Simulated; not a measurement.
Reactions of H$_{7}$NSeSi$_{2}$ (`[SiH3]N[SiH2][SeH]`).

Isolated molecules relaxed with PBE0-D4/def2-TZVP; ΔE leaves out vibrations. CCSD(T)/CBS adds triple-zeta CCSD(T) − MP2 to the extrapolated MP2 energy (def2 sets, frozen cores). This one scheme is used for every species. DFT in def2-TZVPP. def2 core potentials past Kr. For Br, Sb, Se outer-core shells are correlated without core-valence functions, which leaves a few kJ/mol of doubt a bond. Scalar relativity is left out up to krypton. Each species was taken in one conformer, which may not be the lowest.

```csv
reaction,HF/CBS(def2) (kJ/mol),CCSD/CBS(def2) (kJ/mol),B2PLYP (kJ/mol),PBE-D4 (kJ/mol),CCSD(T)/CBS(def2) (kJ/mol)
`[SiH3]N[SiH2][SeH]` + `CC=N` → `C[SiH2]N[SiH3]` + `N=C[SeH]`,82,78,68,66,76
`[SiH3]N[SiH2][SeH]` + `S=[CH][SbH2]` → `S=C[SiH2][SeH]` + `[SiH3][NH][SbH2]`,58,59,59,58,59
`[SiH3]N[SiH2][SeH]` + `OPO` → `OP(O)[SeH]` + `[SiH3]N[SiH3]`,51,48,41,34,46
`[SiH3]N[SiH2][SeH]` + `P[SeH]` → `P[Se][SiH2][SeH]` + `N[SiH3]`,11,0,1,-9,-2
`[SiH3]N[SiH2][SeH]` + PH₃ → `P[SiH2][SeH]` + `N[SiH3]`,56,46,45,31,44
`[SiH3]N[SiH2][SeH]` + `NC([SiH3])S` → `NC([SiH3])[SeH]` + `[SiH3]N[SiH2]S`,8,7,3,5,6
`[SiH3]N[SiH2][SeH]` + `N=C(O)F` → `N=C(F)O[SiH3]` + `N[SiH2][SeH]`,-17,-11,-13,-6,-10
`[SiH3]N[SiH2][SeH]` + `O[SiH2]PO` → `OP[SiH2][SeH]` + `O[SiH2]N[SiH3]`,-16,-13,-14,-13,-13
`[SiH3]N[SiH2][SeH]` + `C[O][AlH][Br]` → `C[O][AlH][SeH]` + `[SiH3]N[SiH2]Br`,10,10,9,9,10
`[SiH3]N[SiH2][SeH]` + `NC(Cl)=[Se]` → `N[SiH2][SeH]` + `[SiH3]NC(Cl)=[Se]`,15,8,6,6,6
```

Largest T1 diagnostic: 0.017, for `S=[CH][SbH2]`.

Wall times of runs on species here (4 to 13 atoms): PBE-D4/def2-TZVPP single point (29 runs), 0.65 to 16 s each; PBE0-D4/def2-TZVP vibrational analysis (22 runs), 8.5 s to 7.7 min each. They ran on 2 to 4 threads of various AMD EPYC, Arm Neoverse and Intel Xeon processors (where recorded). Some hosts were shared, and the program was a development build.
